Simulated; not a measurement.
The numbers below are computed, except where a source is named.
Q: All-electron atom: the fermium ion Fm7+ in [Rn] 5f7 (the NIST ground configuration). Code: a radial shooting solver on a logarithmic mesh with Libxc functionals. Model: Dirac Kohn-Sham, BLYP, spin-unpolarised, spherical densities, finite nucleus; open shells fill j = l - 1/2 first; Fermi nuclear charge, rms radius 5.89 fm (estimated from 0.836 A^(1/3) + 0.57 fm).

Spin-orbit splittings of the eigenvalues, e(l+1/2) - e(l-1/2), with zeta = 2 splitting/(2l+1) and mean radii in bohr:

shell  occ.  splitting (eV)  zeta (eV)  <r> j=l-1/2  <r> j=l+1/2
2p        6            5847       3898      0.03950      0.05089
3p        6            1376      917.5       0.1208       0.1412
3d       10           264.4      105.8       0.1211       0.1270
4p        6           373.8      249.2       0.2759       0.3147
4d       10           66.38      26.55       0.3083       0.3194
4f       14           18.45      5.272       0.3020       0.3073
5p        6               ?          ?       0.5821       0.6613
5d       10           14.80      5.920       0.7175       0.7432
5f        7           2.558     0.7307       0.9360       0.9539
6p        6           20.32      13.55        1.267        1.446
6d        0           2.402     0.9606        1.746        1.802

Estimate the 5p splitting.

A: 97.90 eV (zeta = 65.26 eV).

Run time: the calculation behind this needed 0.19 s (wall time) on one thread (processor not recorded).
